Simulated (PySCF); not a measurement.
**Static response to an electric field**

Species: CH11NSi3.
Atom-mapped SMILES: `[NH2:1][SiH2:2][SiH2:3][CH2:4][SiH3:5]` (hydrogens: H6, H7 on N1; H8, H9 on Si2; H10, H11 on Si3; H12, H13 on C4; H14, H15, H16 on Si5)

Structure used (GFN2-xTB), in Å, numbered top down from 1:
```xyz
16
CH11NSi3 angstrom
N     -3.1521    0.0117   -0.2121
Si    -1.6562    0.3518    0.5800
Si    -0.0435   -0.7710   -0.6203
C      1.6111   -0.7924    0.3247
Si     2.4028    0.9020    0.6288
H     -3.3788   -0.9394   -0.4526
H     -3.9865    0.4873    0.0916
H     -1.6651   -0.0025    2.0181
H     -1.5911    1.8175    0.5444
H      0.2266   -0.2068   -1.9522
H     -0.3960   -2.1827   -0.8870
H      1.4605   -1.2865    1.2857
H      2.3187   -1.4150   -0.2232
H      3.6667    0.7417    1.3574
H      2.6815    1.5592   -0.6500
H      1.4938    1.7340    1.4229
```

Level: wB97X-D/def2-SVPD (PySCF), static field, nuclei fixed, core orbitals frozen in the response. The polarisability tensor in these axes (au):

```
x   118.48   2.22   2.57
y     2.22  96.56   6.37
z     2.57   6.37  94.80
```

Give the principal values, the mean and the anisotropy Δα = √{½[(α1 − α2)² + (α2 − α3)² + (α1 − α3)²]}.

Principal values 89.24, 101.45 and 119.15 au; mean 103.28 au = 15.30 Å³ = 17.03 × 10⁻⁴⁰ C²·m²/J; Δα = 26.04 au (25 % of the mean).

What is the dipole moment, and where does it point?

(-0.76, -1.01, 0.50) D, 1.36 D in size, pointing from the negative to the positive side. Measured along this direction, the outermost atoms are H15 at the negative end and H6 at the positive end.

Molar refractivity from α?

Lorentz–Lorenz: R = (4π/3)N_A α = 2.5225 cm³/(mol·Å³) × 15.30 Å³ = 38.6 cm³/mol, in the limit of long wavelengths.

What are the principal values of the traceless quadrupole moment, Θ = ½Σq(3rr − r²1), about the centre of nuclear charge?

-6.00, -1.16, 7.16 D·Å. The values depend on the origin, since the dipole doesn't vanish. The electronic extent ⟨r²⟩ about the same centre is 1345 bohr², a root-mean-square distance of 2.39 Å for the 66 electrons.

In TDDFT the mean static polarisability is Σ f/ω² over all singlet excitations (ω in hartree). How much of it do the 8 lowest give? Their energies (eV) and oscillator strengths: 5.91, 0.0045; 6.86, 0.0075; 7.02, 0.0554; 7.39, 0.0053; 7.57, 0.0473; 7.68, 0.0071; 7.82, 0.0656; 7.85, 0.0076.

They add up to 2.70 au, 2.6 % of the 103.28 au; the largest single term is 0.83 au, from the state at 7.02 eV. Terms in order: 0.10, 0.12, 0.83, 0.07, 0.61, 0.09, 0.79, 0.09 au. Higher excitations give the rest. The strengths listed sum to 0.200.

One conformer (not necessarily the lowest) at the GFN2-xTB geometry, without solvent, vibrations or thermal averaging.

The TDDFT wB97X-D/def2-SVPD run behind this (16 atoms in its input) needed 41 s of wall time on one thread (processor not recorded).
